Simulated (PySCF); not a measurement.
Method: PySCF, delta-SCF UKS SCAN, pcX-2 on the ionised atom, pcseg-1 elsewhere, spin-free X2C. Geometries: GFN2-xTB; isolated species, one conformer each. Kα1 is taken as the energy difference of the 1s-hole and 2p3/2-hole states at the ground state's geometry. Spin–orbit coupling isn't in the SCF: each 2p doublet comes from a relaxed spin-free hole plus a matrix of the shell (mean-field spin–orbit coupling and the ground-state 2p splitting), with 2p3/2 averaged over its two sublevels.

```json
{"site": "phosphorus in `C/C=C\\[PH2+]C`", "P 2p3/2 (eV)": "143.69"}
{"site": "phosphorus in `C[P+]1(CC1)C`", "P 2p3/2 (eV)": "143.15"}
{"site": "phosphorus in `FC(F)(F)[SiH2]P`", "P 2p3/2 (eV)": "136.91"}
```

**Question.** What are the P 1s binding energies, and the Kα1 emission energies that follow?

**Answer.** 
```tsv
site	bonded to	1s (eV)	2p3/2 (eV)	Kα1 = 1s − 2p3/2 (eV)
phosphorus in `FC(F)(F)[SiH2]P`	2 H and Si	2150.40	136.91	2013.49
phosphorus in `C[P+]1(CC1)C`	4 C	2156.79	143.15	2013.64
phosphorus in `C/C=C\[PH2+]C`	2 C and 2 H	2157.39	143.69	2013.70
```

Ranges: 1s 6.99 eV, 2p3/2 6.78 eV, Kα1 0.21 eV. A straight-line fit of 1s on 2p3/2 has slope 1.03.

Cost: 3 timed runs behind this (inputs of 10 to 15 atoms) needed 36 s to 2.1 min of wall time each, on one thread of Arm Neoverse N1 or Arm Neoverse V1 (where recorded). Some hosts were shared with other jobs.
